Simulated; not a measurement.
Mean bond length (Å) of eight silicon and germanium compounds: PBE-D3(BJ) beside PBE0-D3(BJ), computed with an electronic-structure code for isolated molecules in the bases named; differences from unrounded values. The eight are the first of their class met in an unordered collection, after screening for sound electronic states; none was chosen by its value. Each level has its own optimised geometry.

```csv
molecule,basis,PBE0-D3(BJ)
"C3H7NSi, SMILES C1([SiH2]CN=1)C",def2-SVP,1.380
"CH6ClFSi2, SMILES [SiH2](C[SiH2]F)Cl",def2-SVP,1.561
"CH8FNOSi2, SMILES C[Si@@H](O)[Si@H](N)F",def2-SVP,1.426
"CH9FOSi3, SMILES C[SiH2]O[Si@H](F)[SiH3]",def2-SVP,1.530
"CH10N2Si3, SMILES [SiH2]1CN[Si@]1([SiH3])N",def2-SVP,1.520
"CH₇FOSi₂, SMILES F[Si@H](O)C[SiH3]",def2-SVP,1.469
"GeH₆O₂Si, SMILES [O]([SiH3])[GeH2][OH]",def2-SVP,1.524
"CH8OSi2, SMILES O([SiH2]C)[SiH3]",def2-SVP,1.451
```

Problem. Estimate the PBE-D3(BJ) values and say how PBE-D3(BJ) differs from PBE0-D3(BJ) over the set. (An estimate is asked for; the answer gives what the named calculation found.)

Solution. 
```csv
molecule,PBE-D3(BJ),difference
"C3H7NSi, SMILES C1([SiH2]CN=1)C",1.391,0.011
"CH6ClFSi2, SMILES [SiH2](C[SiH2]F)Cl",1.572,0.011
"CH8FNOSi2, SMILES C[Si@@H](O)[Si@H](N)F",1.439,0.013
"CH9FOSi3, SMILES C[SiH2]O[Si@H](F)[SiH3]",1.542,0.012
"CH10N2Si3, SMILES [SiH2]1CN[Si@]1([SiH3])N",1.531,0.011
"CH₇FOSi₂, SMILES F[Si@H](O)C[SiH3]",1.480,0.012
"GeH₆O₂Si, SMILES [O]([SiH3])[GeH2][OH]",1.540,0.015
"CH8OSi2, SMILES O([SiH2]C)[SiH3]",1.462,0.011
```
PBE-D3(BJ) lies below PBE0-D3(BJ) in 0 and above it in 8 of the eight; the mean signed difference is 0.012 and the largest 0.015 Å.
